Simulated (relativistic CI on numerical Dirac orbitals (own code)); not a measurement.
**Mt⁶⁷⁺: sensitivity of the levels to the model**

Base calculation: Dirac-Coulomb-Breit CI, orbitals from a KLI potential per configuration, model QED (radiative potential, 1s self-energy scaled to tabulated hydrogen-like ionisation energies), unscaled Slater integrals.

CI space (outside the closed core [Ar] 3d10): 4s2.4p6.4d6, 4s2.4p6.4d5.4f, 4s2.4p5.4d7, 4s2.4p4.4d8, 4s.4p6.4d7, 4s.4p6.4d6.4f, 4p6.4d8, 4s2.4p6.4d5.5s, 4s.4p5.4d8, 4s2.4p6.4d5.5d, 4s2.4p4.4d7.5s, 4s2.4p6.4d4.5s2, 4s2.4p6.4d5.6s, 4s.4p6.4d6.5s, 4s.4p6.4d5.5s2, 4p6.4d7.5s. Levels of other configurations are missing.

Variants: (1) Breit term removed. Shifts of the energy above 4s2.4p6.4d6 3F_4, in eV, for the lowest level and the first level of each name with at least 55 % of one term (blank where a level changes its place among those of its configuration and J or its character, or is not in the variant):

| Level | Base | Δ(1) |
| --- | --- | --- |
| 4s2.4p6.4d6 3F_4 | 0.000 | 0.000 |
| 4s2.4p6.4d6 3P_0 | 18.987 | -0.637 |
| 4s2.4p6.4d6 3G_5 | 136.746 | +2.459 |
| 4s2.4p6.4d6 3H_6 | 137.202 | +2.809 |
| 4s2.4p6.4d6 3P_1 | 152.163 | +1.511 |
| 4s2.4p6.4d6 3F_3 | 153.170 | +1.865 |
| 4s2.4p6.4d6 5D_2 | 264.047 | +3.672 |
| 4s2.4p6.4d6 5D_0 | 265.465 | +3.506 |
| 4s2.4p6.4d6 3H_5 | 271.874 | +4.492 |
| 4s2.4p6.4d6 1I_6 | 274.541 | +4.914 |
| 4s2.4p6.4d6 1S_0 | 314.535 | +3.350 |
| 4s2.4p5.4d7 3P°_0 | 444.204 | +2.799 |

At this charge energies of transitions that change n are usually good to better than 1 %, and those within a shell (Δn = 0) to a few per cent.

Ionisation energy from the two ground configurations alone: base 4833.57 eV; Breit term removed 4836.97 eV. The NIST ASD value (theoretical) is 4830 eV.

LS names give the leading component of a level, which can be under half, so a name can repeat, a term be missing and a line seem to break the LS rules.

Of two timed runs behind this, the shorter took 2.4 s of wall time and the longer 2.8 s, on one thread (processor not recorded).
